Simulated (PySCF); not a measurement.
Molfile (atoms numbered from 1):
```
C6H13GaO
     RDKit          3D

 21 21  0  0  0  0  0  0  0  0999 V2000
    2.8492    0.7768    0.5699 C   0  0  0  0  0  0  0  0  0  0  0  0
    2.9637   -0.5316   -0.1871 C   0  0  0  0  0  0  0  0  0  0  0  0
    1.7486   -1.1230   -0.5432 O   0  0  0  0  0  0  0  0  0  0  0  0
    0.0704   -0.5723   -0.3093 Ga  0  0  0  0  0  3  0  0  0  0  0  0
   -1.5837   -1.4814   -0.8913 C   0  0  0  0  0  0  0  0  0  0  0  0
   -2.5835   -0.3253   -0.7350 C   0  0  0  0  0  0  0  0  0  0  0  0
   -2.2583    0.5486    0.4944 C   0  0  0  0  0  0  0  0  0  0  0  0
   -0.7974    1.0227    0.4863 C   0  0  0  0  0  0  0  0  0  0  0  0
    2.3188    1.5397   -0.0234 H   0  0  0  0  0  0  0  0  0  0  0  0
    2.3007    0.6455    1.5169 H   0  0  0  0  0  0  0  0  0  0  0  0
    3.8476    1.1737    0.8114 H   0  0  0  0  0  0  0  0  0  0  0  0
    3.5401   -1.2533    0.4231 H   0  0  0  0  0  0  0  0  0  0  0  0
    3.5590   -0.3667   -1.1059 H   0  0  0  0  0  0  0  0  0  0  0  0
   -1.8171   -2.3041   -0.1925 H   0  0  0  0  0  0  0  0  0  0  0  0
   -1.5663   -1.9122   -1.9023 H   0  0  0  0  0  0  0  0  0  0  0  0
   -2.5424    0.3148   -1.6355 H   0  0  0  0  0  0  0  0  0  0  0  0
   -3.6236   -0.6870   -0.6671 H   0  0  0  0  0  0  0  0  0  0  0  0
   -2.9651    1.3942    0.5465 H   0  0  0  0  0  0  0  0  0  0  0  0
   -2.4378   -0.0537    1.4038 H   0  0  0  0  0  0  0  0  0  0  0  0
   -0.6615    1.8854   -0.1902 H   0  0  0  0  0  0  0  0  0  0  0  0
   -0.4320    1.3308    1.4764 H   0  0  0  0  0  0  0  0  0  0  0  0
  1  2  1  0
  2  3  1  0
  3  4  1  0
  4  5  1  0
  5  6  1  0
  6  7  1  0
  7  8  1  0
  8  4  1  0
  1  9  1  0
  1 10  1  0
  1 11  1  0
  2 12  1  0
  2 13  1  0
  5 14  1  0
  5 15  1  0
  6 16  1  0
  6 17  1  0
  7 18  1  0
  7 19  1  0
  8 20  1  0
  8 21  1  0
M  END
```

Geometry: PBE0-D3(BJ)/def2-SVP; GIAO shifts from PySCF 2.14, gas phase, non-relativistic, averaged over equivalent atoms.

At PBE0/pcSseg-1 (225 basis functions, 45 s wall time on 1 thread of an Arm Neoverse V1, shared host):
```
          atoms  δ (ppm)
             C2     66.1
          C6/C7     28.8
             C1     25.3
          C5/C8      9.5
             O3    142.0
            Ga4    514.0
        H12/H13     4.19
H16/H17/H18/H19     1.57
     H9/H10/H11     1.29
H14/H15/H20/H21     0.26
```

Scale: ¹³C (σref 184.41) and ¹H (σref 31.27) vs TMS; ¹⁷O (σref 334.56) against H2O; ⁷¹Ga (σref 1710.18) against GaH4- (reference shieldings calculated alike).

Q: Estimate the result of repeating the calculation with PBE/pcSseg-1.

A: 
| atoms | δ at PBE/pcSseg-1 | change |
| --- | --- | --- |
| C2 | 69.7 | +3.6 |
| C6/C7 | 30.6 | +1.8 |
| C1 | 26.2 | +0.9 |
| C5/C8 | 12.5 | +3.0 |
| O3 | 179.9 | +37.9 |
| Ga4 | 541.5 | +27.5 |
| H12/H13 | 4.43 | +0.24 |
| H16/H17/H18/H19 | 1.67 | +0.10 |
| H9/H10/H11 | 1.35 | +0.06 |
| H14/H15/H20/H21 | 0.38 | +0.12 |

Shifts are taken against calculated references (same method and geometry level): TMS for ¹³C (180.03 ppm) and ¹H (31.20 ppm); ¹⁷O (334.63 ppm) against H2O; GaH4- for ⁷¹Ga (1663.69 ppm).

The largest change is at O3 (oxygen bonded to C, Ga). Cost: 225 basis functions, 62 s wall time on 1 thread of an Arm Neoverse V1, shared host. The order of the carbon signals is the same at both levels.

Relativistic effects, spin–orbit coupling among them, are left out; they matter for Ga and for the light atoms bonded to it. Experimental scales use liquid or dissolved standards, which lie at an offset from isolated H2O (liquid H2O: subtract about 36 ppm).
